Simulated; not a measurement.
A nudged elastic band was laid between two geometries of C3H6OSi (11 atoms, charge 0, multiplicity 1).

These are results of UKS PBE-D4/6-31G* in the program, not measurements.

```yaml
movable_images: 5
climbing_image: yes
spring: 5.0 eV/Å²
optimiser: quadratic models (default)
start_path: through a guess of the saddle point
force_threshold: 0.05 eV/Å
iteration_limit: 60
end_points: relaxed
```

First end point:

```xyz
11
Properties=species:S:1:pos:R:3
C -1.516 0.894 1.814
C -0.657 0.163 1.332
Si 0.605 -0.838 0.447
C 0.780 0.019 -1.256
O -0.515 0.228 -1.834
H -2.267 1.513 2.273
H 1.883 -0.854 1.238
H 0.094 -2.238 0.295
H 1.361 0.963 -1.167
H 1.333 -0.630 -1.957
H -1.036 0.723 -1.165
```

Last end point:

```xyz
11
Properties=species:S:1:pos:R:3
C -1.340 1.522 1.705
C -0.682 0.467 1.359
Si 0.507 -0.724 0.540
C 0.719 0.020 -1.211
O -0.568 0.273 -1.781
H -1.733 0.139 1.794
H 1.770 -0.808 1.348
H -0.164 -2.059 0.498
H 1.362 0.927 -1.186
H 1.219 -0.707 -1.873
H -1.024 0.894 -1.172
```

Problem. Which bonds break or form, and what moves?

Solution. Bonds formed: C2–H6.

Problem. What energy profile does the band end with?

Solution. The forces met the threshold. The highest image is number 3 of 0 to 6, 204.4 kJ/mol above the first end and 12.5 kJ/mol above the last; the last end lies 191.9 kJ/mol above the first. A vibrational analysis at the climbing image gives one clearly imaginary mode, 231i cm⁻¹: a first-order saddle point.

```
image  path coordinate (Å)  energy (kJ/mol)  C2–H6 (Å)
    0                 0.00              0.0       2.30
    1                 0.75             14.5       2.28
    2                 1.50            120.9       1.91
    3                 2.25            204.4       1.21
    4                 2.96            199.9       1.20
    5                 3.67            194.5       1.20
    6                 4.38            191.9       1.18
```

Problem. What is the geometry of the highest image?

Solution. 
```xyz
11
Properties=species:S:1:pos:R:3
C -1.493 0.737 2.446
C -0.717 0.183 1.579
Si 0.486 -0.785 0.525
C 0.659 0.112 -1.158
O -0.576 0.148 -1.887
H -1.320 1.146 1.156
H 1.789 -0.850 1.268
H -0.060 -2.163 0.328
H 1.111 1.120 -1.036
H 1.361 -0.467 -1.784
H -1.175 0.762 -1.416
```

Problem. What are the harmonic wavenumbers there?

Solution. 231i, 71, 114, 200, 230, 287, 350, 519, 559, 611, 655, 685, 777, 849, 914, 1019, 1134, 1271, 1367, 1444, 1847, 2182, 2214, 2394, 2927, 3029, 3632 cm⁻¹.

Time of the run: 3.3 min on 2 threads of Arm Neoverse V2, with other jobs on the host, peak memory 0.16 GiB.
